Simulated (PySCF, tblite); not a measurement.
Isomers of C7H13PS. Computed values, GFN2-xTB/tblite, gas phase, harmonic and unscaled. This tight-binding method is rough: wavenumbers can miss measured ones by several per cent, in bad cases by 10 to 20. One conformer each.

Electronic energies: PBE0/pcSseg-1 single points on the GFN2-xTB geometries (PySCF, gas phase).

```json
{"SMILES": "CC1=C(C)[P@@](C)(=S)CC1", "electronic energy, lowest = 0 (kcal/mol)": "0.0"}
{"SMILES": "C#CCP(CC)CSC", "electronic energy, lowest = 0 (kcal/mol)": "71.1"}
{"SMILES": "C=C[C@@H]1[C@@H](C)C[P@@]1(C)=S", "electronic energy, lowest = 0 (kcal/mol)": "22.3"}
```

Q: How do GFN2-xTB zero-point energies change the relative energies?

A: 
| SMILES | ZPE (kcal/mol) | of it from modes above 1550 cm⁻¹ | electronic (kcal/mol) | with ZPE, lowest = 0 (kcal/mol) | lowest mode (cm⁻¹) | rings |
| --- | --- | --- | --- | --- | --- | --- |
| CC1=C(C)[P@@](C)(=S)CC1 | 113.3 | 58.1 | 0.0 | 0.0 | 62 | 1 |
| C=C[C@@H]1[C@@H](C)C[P@@]1(C)=S | 113.1 | 58.5 | 22.3 | 22.0 | 46 | 1 |
| C#CCP(CC)CSC | 110.5 | 59.3 | 71.1 | 68.3 | 12 | 0 |

The zero-point energies span 2.8 kcal/mol, from `C#CCP(CC)CSC` to `CC1=C(C)[P@@](C)(=S)CC1`. The order is unchanged.

Q: And how do the electronic energies of GFN2-xTB itself compare?

A: `CC1=C(C)[P@@](C)(=S)CC1` 0.0; `C=C[C@@H]1[C@@H](C)C[P@@]1(C)=S` 22.0; `C#CCP(CC)CSC` 71.9 kcal/mol, lowest = 0. Against the energies above, taken from the same isomer `CC1=C(C)[P@@](C)(=S)CC1`, the largest difference is 0.8 kcal/mol.

Wall time of the runs with 22 atoms in the input, where recorded: PBE0/pcSseg-1 NMR shielding in PySCF (3 runs), 90 s to 2.4 min each. They ran on one thread of Arm Neoverse N1 (where recorded). Some hosts were shared with other jobs, which can slow a run.
